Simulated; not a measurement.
Species: the seaborgium ion Sg+. Configuration: [Rn] 5f14 6d4.5 7s0.5 (fractional occupations, a model configuration). Calculated with a radial shooting solver on a logarithmic mesh with Libxc functionals: scalar-relativistic Kohn-Sham, LDA (Slater exchange, Perdew-Wang correlation), spin-unpolarised, spherical densities, finite nucleus; Fermi nuclear charge, rms radius 5.97 fm (estimated from 0.836 A^(1/3) + 0.57 fm).

X-ray form factor f0, the Fourier transform of the density (f0(0) = 105):

sin(theta)/lambda (1/angstrom)  f0 (electrons)
0.05                                   103.759
0.1                                    100.450
0.15                                    95.946
0.2                                     90.991
0.25                                    86.002
0.3                                     81.175
0.4                                     72.342
0.5                                     64.794
0.6                                     58.481
0.8                                     48.770
1                                       41.771
1.25                                    35.362
1.5                                     30.379
2                                       22.536

Time and hardware: the calculation behind this needed 0.25 s of wall time on one thread (processor not recorded).
